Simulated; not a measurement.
Consider the ligand exchange at the Si–C bond: `[OH][SbH][CH2][SiH3]` + `CN[SiH2]F` → `CN([SiH3])[SiH2]F` + `[CH3][SbH][OH]`.

Gas-phase electronic energies from the program, PBE0-D4/def2-TZVP geometries. CBS: MP2 limit from def2 TZ/QZ plus the TZ coupled-cluster correction, frozen cores. DFT in def2-TZVPP. B3LYP here is the variant with VWN-RPA as its local correlation; programs differ in this. def2 core potentials past Kr. For Sb outer-core shells are correlated without core-valence functions, which leaves a few kJ/mol of doubt a bond. Each species was taken in one conformer, which may not be the lowest.

| level | ΔE (kJ/mol) | difference from CCSD(T)/CBS |
| --- | --- | --- |
| PBE-D4 | -37.2 | 7.1 |
| r2SCAN-D4 | -42.7 | 1.6 |
| PBE0-D4 | -39.2 | 5.1 |
| B3LYP-D4 | -44.5 | -0.2 |
| ωB97X-V | -43.5 | 0.8 |
| ωB97M-V | -43.1 | 1.2 |
| B2PLYP | -45.3 | -1.0 |
| PBE | -36.9 | 7.4 |
| r2SCAN | -42.5 | 1.8 |
| PBE0 | -39.0 | 5.3 |
| B3LYP | -44.1 | 0.2 |
| HF/def2-TZVPP | -51.1 | -6.8 |
| MP2/def2-TZVPP | -45.4 | -1.1 |
| SCS-MP2/def2-TZVPP | -47.1 | -2.8 |
| CCSD/def2-TZVPP | -45.3 | -1.0 |
| CCSD(T)/def2-TZVPP | -44.5 | -0.2 |
| HF/def2-QZVPP | -52.5 | -8.2 |
| MP2/def2-QZVPP | -45.8 | -1.5 |
| SCS-MP2/def2-QZVPP | -47.6 | -3.3 |
| HF/CBS(def2) | -52.7 | -8.4 |
| MP2/CBS(def2) | -45.3 | -1.0 |
| CCSD/CBS(def2) | -45.2 | -0.9 |
| CCSD(T)/CBS | -44.3 | 0 |

Largest T1 diagnostic among the species: 0.014.

In def2-TZVPP, CCSD(T) changes the Hartree–Fock value by +6.6 kJ/mol (the triples alone add +0.8 kJ/mol) and MP2 changes it by +5.7 kJ/mol.

CCSD(T)/CBS has its own doubt, a few kJ/mol and more with outer-core shells, so smaller differences from it don't rank the levels.

Wall times of runs on species here (8 to 13 atoms): PBE-D4/def2-TZVPP single point (4 runs), 2.1 to 3.2 s each; B3LYP-D4/def2-TZVPP single point (4 runs), 3.4 to 7 s each; MP2/def2-QZVPP single point (4 runs), 15 to 26 s each; PBE0-D4/def2-TZVP vibrational analysis (3 runs), 84 s to 3.2 min each. They ran on 2 to 4 threads of various AMD EPYC, Arm Neoverse and Intel Xeon processors (where recorded). Some hosts were shared with other jobs. The program was a development build.
